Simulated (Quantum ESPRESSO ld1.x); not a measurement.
Q: At4+, configuration [Hg] 6p1 (the NIST ground configuration). All-electron calculation, Dirac Kohn-Sham, PBE, spin-unpolarised, spherical densities, point nucleus; open shells are shared between the two j in proportion to 2j + 1. Program: ld1.x of Quantum ESPRESSO 7.5. Some entries of the table are withheld. Estimate them.

orbital,occ.,eigenvalue (Ry),<1/r> (bohr^-1)
1s1/2,2,-7041.28,(1)
2s1/2,2,-1277.81,26.72
2p1/2,2,(2),26.64
2p3/2,4,(3),20.80
3s1/2,2,-314.077,9.780
3p1/2,2,(4),9.682
3p3/2,4,(5),8.149
3d3/2,4,-212.786,8.051
3d5/2,6,-203.728,7.719
4s1/2,2,-76.3519,4.167
4p1/2,2,-66.6246,4.055
4p3/2,4,-55.8618,3.526
4d3/2,4,-40.1309,3.335
4d5/2,6,-38.1245,3.218
4f5/2,6,(6),2.906
4f7/2,8,(7),2.862
5s1/2,2,-16.7612,1.771
5p1/2,2,-13.2879,1.653
5p3/2,4,-11.0914,1.460
5d3/2,4,-6.14383,1.208
5d5/2,6,-5.85031,1.166
6s1/2,2,-4.24736,0.7200
6p1/2,0.333333,-3.34176,0.6338
6p3/2,0.666667,-2.99876,0.5719

A: 
(1) 1s1/2 <1/r> (bohr^-1): 107.4
(2) 2p1/2 eigenvalue (Ry): -1228.69
(3) 2p3/2 eigenvalue (Ry): -1037.53
(4) 3p1/2 eigenvalue (Ry): -291.887
(5) 3p3/2 eigenvalue (Ry): -248.792
(6) 4f5/2 eigenvalue (Ry): -17.6275
(7) 4f7/2 eigenvalue (Ry): -17.1500

Run time: the calculation behind this took 2.1 s of wall time on one thread (processor not recorded).
